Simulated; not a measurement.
A geometry optimisation was started from the structure below. GeF(OH)3, start shape: square pyramidal with the centre at the apex.

```xyz
8

Ge     0.2218     0.0929     0.8504
F      1.8326     0.0929     0.0993
O      0.2218     1.7855     0.0611
H      0.2218     1.7855    -0.9089
O     -1.4708     0.0929     0.0611
H     -1.4708     0.0929    -0.9089
O      0.2218    -1.5998     0.0611
H      0.2218    -2.3428     0.6846
```
Charge 0, spin multiplicity 1.

Problem. Does this structure survive relaxation with PBE0/def2-TZVP, restricted as run, and what comes out?

Solution. After 36 energy evaluations the energy has fallen by 627.5 kJ/mol and the intended bonds are there, in a shape that is tetrahedral. The end point (C1): probably a shallow saddle point (28i cm⁻¹; another run reaches a lower structure with the same bonds).

Final geometry:
```xyz
8

Ge     0.1714    -0.0575    -0.0635
F      1.3923    -0.0754    -1.2820
O      0.1154     1.5903     0.5152
H      0.9316     2.0670     0.3412
O     -1.3780    -0.5393    -0.7091
H     -1.8314     0.1686    -1.1745
O      0.6178    -1.2183     1.1549
H     -0.0191    -1.9354     1.2176
```

Bonds are judged by distance (1.2 times the sum of covalent radii, 1.32 for bridging hydrogen, 1.5 where pieces are held stiffly; atoms across a flat four-ring of two O, N, S or halogen bridges, and doubly bridged s-block atoms, are not joined).
